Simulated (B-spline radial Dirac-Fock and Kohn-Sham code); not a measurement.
The Ts atom: differential elastic cross section for positrons at 759 eV

The computed values come from a B-spline atomic structure program: relativistic (Dirac) partial waves in the static field of the Dirac-Fock atom, without polarisation or absorption potentials.

| θ (°) | dσ/dΩ (a₀²/sr) |
| --- | --- |
| 0 | 214 |
| 0.5 | 212 |
| 1 | 208 |
| 2 | 190 |
| 4 | 138 |
| 8 | 50.5 |
| 12 | 17.5 |
| 16 | 7.59 |
| 24 | 2.59 |
| 32 | 1.26 |
| 45 | 0.529 |
| 60 | 0.257 |
| 75 | 0.150 |
| 90 | 0.0988 |
| 105 | 0.0716 |
| 120 | 0.0559 |
| 135 | 0.0466 |
| 150 | 0.0411 |
| 165 | 0.0382 |
| 180 | 0.0373 |

Q: What integrated cross sections go with this distribution?

A: The total elastic cross section is 14.1 a₀², the first transport cross section 1.47 a₀² and the second, weighted with (3/2) sin²θ, 2.66 a₀². The mean deflection is ⟨1 − cos θ⟩ = 0.105, and 2.7 % of the collisions scatter beyond 90°.
